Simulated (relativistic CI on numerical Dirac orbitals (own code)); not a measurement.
**Pa⁴⁺: 4f photoemission**

Computed with this model: Dirac-Coulomb-Breit CI, KLI orbitals optimised for each configuration, model QED, valence Slater integrals scaled by 0.8, multiplet model of photoemission in the sudden approximation; configurations [Rn] 5f → [Xe] 4f13 5d10 5f 6s2 6p6; 300 K; Lorentzian 0.5 eV and Gaussian 0.6 eV FWHM. Energies are those of the free ion, without screening or charge transfer. The energies are binding energies and can lie tens of eV above those of solids. S is read from ⟨S²⟩ = S(S + 1).

Field parameters in Wybourne normalisation; cubic f-shell fields have B⁴₄ = √(5/14) B⁴₀ and B⁶₄ = −√(7/2) B⁶₀. The field is a parameter set, without covalency.

free ion: ground-state S = 0.50, centroid 407.91 eV. Peaks (eV, height): 403.8 (100), 413.8 (76).

C2v, B20 = 120, B22 = -550, B40 = 2460, B42 = -1270, B44 = 1320, B60 = -1430, B62 = -160, B64 = 270, B66 = -1200 cm⁻¹: ground-state S = 0.50, centroid 407.91 eV. Peaks (eV, height): 403.5 (100), 413.8 (75).

Oh, B40 = 6610, B60 = 1610 cm⁻¹: ground-state S = 0.50, centroid 407.91 eV. Peaks (eV, height): 403.4 (100), 413.3 (66), 413.8 (66).

Strongest unbroadened transitions for C2v, B20 = 120, B22 = -550, B40 = 2460, B42 = -1270, B44 = 1320, B60 = -1430, B62 = -160, B64 = 270, B66 = -1200 cm⁻¹:

| Energy (eV) | Relative strength |
| --- | --- |
| 402.52 | 20.1 |
| 403.21 | 17.8 |
| 403.22 | 100.0 |
| 403.23 | 28.9 |
| 403.24 | 16.1 |
| 403.25 | 31.1 |
| 403.67 | 18.8 |
| 403.69 | 15.4 |
| 404.03 | 34.8 |
| 404.04 | 19.3 |
| 404.05 | 33.7 |
| 404.08 | 14.8 |
| 413.09 | 66.6 |
| 413.10 | 31.1 |
| 413.77 | 22.5 |
| 413.78 | 19.9 |
| 413.79 | 37.5 |
| 413.89 | 15.2 |
